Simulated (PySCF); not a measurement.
I$_{3}$Sn (SMILES [I][Sn+]([I])[I]), charge +1, singlet, at a GFN2-xTB geometry (such geometries of metal compounds can be far from the true shape) (all electrons, no relativity). Base run: HF/STO-3G in PySCF.

Geometry (Å):
```xyz
4

Sn     0.0000     0.0000     0.0000
I      2.5492    -0.4803    -0.7853
I     -0.9783    -1.1907     2.2296
I     -1.5709     1.6710    -1.4443
```
Charge +1, spin multiplicity 1.
All else is at PySCF's defaults.
Base energy -26515.37362 Eh.

The base run was repeated with changes; each row names its change, and settings that it needs were set with it.

| change | ΔE vs base (kcal/mol) | <S^2> | SCF cycles |
|---|---|---|---|
| base | 0.000 | 0.000 | 8 |
| charge = 1; multiplicity = 3 | 111.6 | 2.018 | 10 |
| charge = 0; multiplicity = 2 | -63.7 | 0.765 | 10 |
| reference = unrestricted | 0.000 | 0.000 | 10 |
| charge = 1; multiplicity = 5 | 137.5 | 6.004 | 16 |
| charge = 2; multiplicity = 2 | 298.9 | 0.757 | 9 |
| charge = 3; multiplicity = 1 | 733.9 | 0.000 | 8 |
| charge = 2; multiplicity = 4 | 342.3 | 4.017 | 19 |

Open shells are given as the SCF converged; they aren't shown to be the lowest states, and a large step between rows can be another state.

All states are at the same geometry, so the differences are vertical. Another spin state of an ion may lie lower. Anions depend strongly on diffuse functions, and one that lies above the neutral species isn't bound at this level. A row whose <S^2> is well above S(S+1) is a mixture of spin states.
